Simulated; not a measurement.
Species: Pu LXVI. Configuration: [Ar] 3d10 4s1. Calculated with a radial shooting solver on a logarithmic mesh with Libxc functionals: non-relativistic Kohn-Sham, PBE, spin-polarised, spherical densities, point nucleus; open shells are filled with parallel spins first (spin-orbit coupling, left out, can overturn this in heavy ions); relativity is left out, which matters for an element this heavy.

Normalised radial functions P(r) = r R(r), r in bohr:

```
   r/bohr * 3s down (the largest magnitude, 2.86, reaches the edge; | marks zero)
 0.000534                             |*
0.0006788                             | *
0.0008561                             | *
 0.001088                             |  *
 0.001384                             |  *
 0.001759                             |   *
 0.002218                             |    *
  0.00282                             |     *
 0.003585                             |      *
 0.004521                             |       *
 0.005747                             |        *
 0.007306                             |         *
 0.009287                             |         *
  0.01171                             |       *
  0.01489                             |     *
  0.01893                             | *
  0.02387                          *  |
  0.03035                   *         |
  0.03858              *              |
  0.04904             *               |
  0.06185                 *           |
  0.07862                            *|
  0.09995                             |            *
    0.126                             |                       *
   0.1602                             |                          *
   0.2037                             |                    *
    0.259                             |           *
   0.3266                             |   *
   0.4151                             |*
   0.5278                             *
   0.6656                             *
   0.8461                             *
```

3s down: eigenvalue -8404.6 eV, 2 radial nodes at r = 0.0206, 0.0802 bohr, <r> = 0.163 bohr, 90 % of the charge inside 0.236 bohr.

Run time: the run behind this needed 0.11 s on one thread (processor not recorded).
